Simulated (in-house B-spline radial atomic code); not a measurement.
Atomic self-consistent-field run: No2+. Method: scalar-relativistic (X2C) B3LYP, spin-polarised, spherical fractional occupations, Fermi nucleus of rms radius 5.89892 fm. Calculated with a B-spline radial code for spherical atoms.

Command:
```bash
python run_scf.py task.json out
```
Settings (nuclear radius in fm, mass in u):
```
Z                102
configuration    [Rn] 5f14
hamiltonian      x2c
method           b3lyp
spin_polarised   True
nucleus          fermi
rms_radius       5.89892
atomic_mass      259.101
speed_of_light   137.035999084
```

Output (hartree, bohr):
```
 radial grid: 80 intervals, B-splines of order 8, outer radius 60 bohr

 iter        energy (Eh)    residual
    1      -36596.186691    2.22e+00
    2      -36598.576528    2.65e-01
    3      -36599.358274    7.34e-02
    4      -36599.487542    3.66e-02
    5      -36599.420289    4.79e-02
    6      -36599.500110    1.99e-02
    7      -36599.516097    2.51e-03
    8      -36599.516329    6.47e-05
    9      -36599.516330    5.96e-06
   10      -36599.516330    1.37e-06
   11      -36599.516330    8.58e-08

 total energy                    -36599.51633
 kinetic                           47872.1014
 electron-nucleus                 -97344.3370
 Hartree                           13466.2756
 exact exchange                     -116.4781
 exchange-correlation               -477.0782

 orbital      occ     eigenvalue          <r>       <r^2>       <1/r>       r_max
 1s up      1.000     -5489.4307    0.0106074  0.00016657     179.616    0.005503
 1s down    1.000     -5489.4307    0.0106074  0.00016657     179.616    0.005503
 2s up      1.000     -1070.6694    0.0475397  0.00275757     43.8204     0.04058
 2s down    1.000     -1070.6694    0.0475397  0.00275757     43.8204     0.04058
 2p up      3.000      -862.8077     0.045878  0.00260494     28.6134     0.03506
 2p down    3.000      -862.8077     0.045878  0.00260494     28.6134     0.03506
 3s up      1.000      -279.9676     0.125253    0.018137      15.102      0.1167
 3s down    1.000      -279.9676     0.125253    0.018137      15.102      0.1167
 3p up      3.000      -223.2489      0.13129   0.0201413     11.1587      0.1213
 3p down    3.000      -223.2489      0.13129   0.0201413     11.1587      0.1213
 3d up      5.000      -177.4103     0.121502   0.0172554     9.85719      0.1002
 3d down    5.000      -177.4103     0.121502   0.0172554     9.85719      0.1002
 4s up      1.000       -76.0823     0.270056   0.0825252     6.29568      0.2591
 4s down    1.000       -76.0823     0.270056   0.0825252     6.29568      0.2591
 4p up      3.000       -57.4764     0.293815   0.0982126     4.95713      0.2803
 4p down    3.000       -57.4764     0.293815   0.0982126     4.95713      0.2803
 4d up      5.000       -40.1794     0.305534    0.107389     4.35947      0.2844
 4d down    5.000       -40.1794     0.305534    0.107389     4.35947      0.2844
 5s up      1.000       -18.1130     0.547152    0.334987     2.80244      0.5253
 5s down    1.000       -18.1130     0.547152    0.334987     2.80244      0.5253
 5p up      3.000       -12.0534     0.618618    0.429913     2.25807      0.5863
 5p down    3.000       -12.0534     0.618618    0.429913     2.25807      0.5863
 4f up      7.000       -23.5477     0.294714    0.100682      3.9942      0.2423
 4f down    7.000       -23.5477     0.294714    0.100682      3.9942      0.2423
 5d up      5.000        -6.0922     0.718034    0.586066     1.86549      0.6559
 5d down    5.000        -6.0922     0.718034    0.586066     1.86549      0.6559
 6s up      1.000        -2.9763      1.21383     1.64999     1.13359       1.102
 6s down    1.000        -2.9763      1.21383     1.64999     1.13359       1.102
 6p up      3.000        -1.5707      1.54352     2.69141    0.841941       1.344
 6p down    3.000        -1.5707      1.54352     2.69141    0.841941       1.344
 5f up      7.000        -0.8285      1.04711     1.35467     1.28405      0.7862
 5f down    7.000        -0.8285      1.04711     1.35467     1.28405      0.7862
```

Time taken, with all properties: 0.71 s on 1 thread of Arm Neoverse V2, with other jobs on the host.

One-electron X2C: radii and densities carry no picture-change correction, so inner-shell <1/r> comes out high (for 1s by about 2 % at Z = 33, 5 % at 54, 10 % at 75, 30 % at 118) and <r> low.
